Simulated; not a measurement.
Task: The mean radii <r> (bohr) of the occupied orbitals of an atom or ion are listed with their occupations. Method: scalar-relativistic Kohn-Sham, r2SCAN, spin-polarised, spherical densities, finite nucleus; meta-GGA in the generalised Kohn-Sham scheme; Fermi nuclear charge, rms radius of each element as measured or else 0.836 A^(1/3) + 0.57 fm; computed with a radial shooting solver on a logarithmic mesh with Libxc functionals.

orbital  occ.      <r>
1s down     1  0.01280
1s up       1  0.01280
2s down     1  0.05370
2s up       1  0.05370
2p up       3  0.05065
2p down     3  0.05065
3s up       1   0.1386
3s down     1   0.1386
3p up       3   0.1438
3p down     3   0.1438
3d up       5   0.1312
3d down     5   0.1312
4s up       1   0.2987
4s down     1   0.2988
4p up       3   0.3233
4p down     3   0.3234
4d up       5   0.3349
4d down     5   0.3349
4f up       7   0.3276
4f down     7   0.3276
5s up       1   0.6166
5s down     1   0.6144
5p up       3   0.6953
5p down     3   0.6924
5d up       5   0.8084
5d down     5   0.8056
6s up       1    1.356
6s down     1    1.379
6p up       3    1.697
6p down     3    1.741
5f up       7    1.265
7s up       1    4.004
7s down     1    4.245
5f down     1    1.406

Name the element and its charge. Open shells, if any, are filled with parallel spins first.

Result: Z = 96, curium, charge 0: Cm in [Rn] 5f8 7s2. The 1s radius gives Z: for a bare nucleus <r> = (2 gamma + 1)/(2Z) with gamma = sqrt(1 - (Z/c)^2), 0.01264 bohr for Z = 96, and screening makes it slightly larger (0.01280 here). The occupations add up to 96, and the charge is Z minus that.

Cost: the run behind this took 0.6 s of wall time on one thread (processor not recorded).
